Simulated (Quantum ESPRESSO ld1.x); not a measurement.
The numbers below are computed, except where a source is named.
The uranium ion U74+, configuration [Ar] (the NIST ground configuration). Code: ld1.x of Quantum ESPRESSO 7.5. Model: scalar-relativistic Kohn-Sham, LDA (Slater exchange, Perdew-Zunger correlation), spin-polarised, spherical densities, point nucleus. Some entries of the table are withheld. Estimate them.

| orbital | occ. | eigenvalue (eV) | <1/r> (bohr^-1) |
|---|---|---|---|
| 1s | 2 | (1) | (2) |
| 2s | 2 | (3) | 29.18 |
| 2p | 6 | (4) | 24.33 |
| 3s | 2 | -10965.9 | 11.45 |
| 3p | 6 | -9918.06 | 10.08 |

Answer. 
(1) 1s eigenvalue (eV): -122438
(2) 1s <1/r> (bohr^-1): 123.0
(3) 2s eigenvalue (eV): -27943.6
(4) 2p eigenvalue (eV): -24286.4

The calculation behind this took 0.63 s (wall time) on one thread (processor not recorded).
